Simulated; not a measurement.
## Reading a saddle point

A first-order saddle point of CH6AlNS, closed shell, PBE0-D4/def2-TZVP, with one imaginary mode of 1249i cm⁻¹:

```
10
angstrom
Al -1.5543 0.6120 0.1316
N 0.3271 0.4426 0.0924
C 1.0104 -0.8371 0.2446
S -1.6125 0.9697 -1.9389
H -0.1745 0.7248 -1.2030
H -2.4522 0.4475 1.4152
H 0.8938 1.2038 0.4483
H 2.0234 -0.7959 -0.1631
H 1.0730 -1.1643 1.2876
H 0.4658 -1.6031 -0.3147
```

Computed with an electronic-structure code (basis: def2-TZVPP and def2-QZVPP); correlated methods freeze the cores. Extrapolation: Hartree–Fock as exp(−7.88 √X), correlation as X^−2.97.

**Question.** Which contacts change along the imaginary mode, and what lies on either side? (Judge from chemistry; the calculation decides.)

**Answer.** By the calculation: The step is CH₆AlNS ([CH3][NH][AlH][SH]) → CH₅N ([CH3][NH2]) + AlHS ([AlH][S]) (still joined by a long Al–N bond), with the molecules in contact on both sides. Shortening one way: N2–H5; lengthening the same way: Al1–N2, S4–H5.
| pair | one side (Å) | saddle (Å) | other side (Å) |
| --- | --- | --- | --- |
| N2–H5 | 3.21 | 1.42 | 1.02 |
| Al1–N2 | 1.77 | 1.89 | 2.03 |
| S4–H5 | 1.34 | 1.63 | 2.99 |

**Question.** Which side is lower, and how far does the saddle lie above each? (An estimate is asked for; the value comes from the calculation.)

**Answer.** Computed: The side with Al1–N2, S4–H5 short is lower by 0.527 eV; the saddle lies 1.353 eV above it and 0.826 eV above the other (CCSD(T) at an estimated basis limit (MP2 extrapolated from triple and quadruple zeta, plus CCSD(T) − MP2 in triple zeta); electronic energies).

No T1 diagnostic of these runs exceeds 0.016.

Labels in which every atom is bracketed show which atoms are joined, not bond orders.

For scale, one of the runs: CCSD(T)/def2-TZVPP, 230 basis functions, launched by `dft run in.yaml --threads 4 --pin off --events-out ev --progress --plain --max-ram 9574MiB`. The run took 59 s on 4 CPU threads of an Arm Neoverse V1 (shared host), with 3.7 GiB of host memory at its peak.
